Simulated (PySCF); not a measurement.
## Electric field gradients and quadrupole coupling constants

4-ethyl-1,3-dioxolan-2-one, C5H8O3.
Geometry (PBE0-D3(BJ)/def2-SVP, Å), atoms numbered from 1 in this order:
```
atom  x, y, z in Å
C1     2.137    0.528   -0.327
C2     0.865   -0.131   -0.830
C3    -0.086   -0.528    0.285
C4    -1.447   -1.028   -0.206
O5    -2.264    0.121   -0.111
C6    -1.692    1.027    0.709
O7    -2.201    2.036    1.070
O8    -0.457    0.613    1.055
H9     1.904    1.436    0.247
H10    2.703   -0.149    0.333
H11    2.795    0.809   -1.162
H12    0.327    0.542   -1.520
H13    1.100   -1.042   -1.407
H14    0.399   -1.242    0.968
H15   -1.862   -1.827    0.431
H16   -1.427   -1.375   -1.248
```

Field gradients from the PBE0/pcSseg-1 density (PySCF, non-relativistic), principal values in atomic units, ordered |Vxx| ≤ |Vyy| ≤ |Vzz|:

| atom | Vxx | Vyy | Vzz |
| --- | --- | --- | --- |
| O5 | -0.2958 | -1.4716 | 1.7674 |
| O7 | 0.6611 | 0.7754 | -1.4365 |
| O8 | -0.2972 | -1.4256 | 1.7228 |

Task: Find the asymmetry η = (Vxx − Vyy)/Vzz and the couplings χ = eQV/h (234.96 MHz × Q in barn × V in au), with Q(17O) = −0.0256 b.

Result: 
```tsv
atom	environment	nucleus	η	χzz (MHz)	χxx (MHz)	χyy (MHz)
O5	oxygen singly bound to a carbonyl carbon	17O	0.67	-10.63	1.78	8.85
O7	carbonate carbonyl oxygen	17O	0.08	8.64	-3.98	-4.66
O8	oxygen singly bound to a carbonyl carbon	17O	0.65	-10.36	1.79	8.58
```

The tensor is traceless: Vxx + Vyy + Vzz = 0.

Task: What is Vzz at O5 in SI units (1 au = 9.71736 × 10²¹ V/m²)?

Result: 1.7674 au = 17.175 × 10²¹ V/m².

Task: What couplings would deuterons (Q(2H) = 0.00286 b) have in place of the hydrogens, at this geometry?

Result: 
| atom | bonded to | bond length (Å) | Vzz (au) | η | χzz (kHz) |
| --- | --- | --- | --- | --- | --- |
| H9 | C1 | 1.099 | 0.2891 | 0.02 | 194 |
| H10 | C1 | 1.102 | 0.2897 | 0.04 | 195 |
| H11 | C1 | 1.099 | 0.2940 | 0.03 | 198 |
| H12 | C2 | 1.104 | 0.2789 | 0.04 | 187 |
| H13 | C2 | 1.104 | 0.2823 | 0.04 | 190 |
| H14 | C3 | 1.101 | 0.2767 | 0.04 | 186 |
| H15 | C4 | 1.102 | 0.2750 | 0.06 | 185 |
| H16 | C4 | 1.099 | 0.2808 | 0.05 | 189 |

Geometry: PBE0-D3(BJ)/def2-SVP, one conformer, isolated molecule. These gradients aren't converged with respect to the basis.

The run behind these numbers computed NMR shieldings as well. Hardware: one thread, Arm Neoverse V2, shared host. Cost: 22 s.
